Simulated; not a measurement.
C3H5B, SMILES `B1C=CC1`, relaxed with RKS PBE0-D4/def2-TZVP from a PBE-D4/def2-SVP geometry. The force threshold is 0.005 eV/Å; the program also tests the step.

Total charge 0; spin multiplicity 1.

Start:

```xyz
9

B    -0.979    0.211   -0.175
C    -0.498   -0.695    0.937
C     0.690   -0.166    0.468
C     0.413    0.146   -0.979
H    -1.841    1.068   -0.176
H    -0.748   -1.079    1.934
H     1.562    0.192    1.054
H     0.874    1.052   -1.418
H     0.525   -0.729   -1.643
```

Problem. How much energy does the relaxation release, and in how many steps? (An estimate is asked.)

Solution. The calculation gave: 1.05 kcal/mol, in 6 steps.

Problem. Which bonds change most? (An estimate is asked.)

Solution. The program gave: B1–H5 from 1.215 to 1.194 Å; C2–C3 from 1.382 to 1.361 Å; C3–H7 from 1.111 to 1.091 Å; C4–H9 from 1.105 to 1.087 Å.

Problem. Give the relaxed structure. (Best estimate.)

Solution. The program gave:
```xyz
9

B    -0.974    0.213   -0.175
C    -0.488   -0.678    0.929
C     0.686   -0.167    0.467
C     0.406    0.148   -0.971
H    -1.833    1.043   -0.182
H    -0.737   -1.051    1.912
H     1.555    0.162    1.040
H     0.857    1.043   -1.398
H     0.529   -0.713   -1.622
```

Wall-clock times of runs on this molecule (9 atoms): PBE0-D4/def2-SVP single point, 1 s; PBE0-D4/def2-TZVP relaxation, 23 s; PBE0-D4/def2-TZVP vibrational analysis, 1.8 min. They ran on 2 threads of Arm Neoverse V1. The hosts were shared, and the program was a development build.
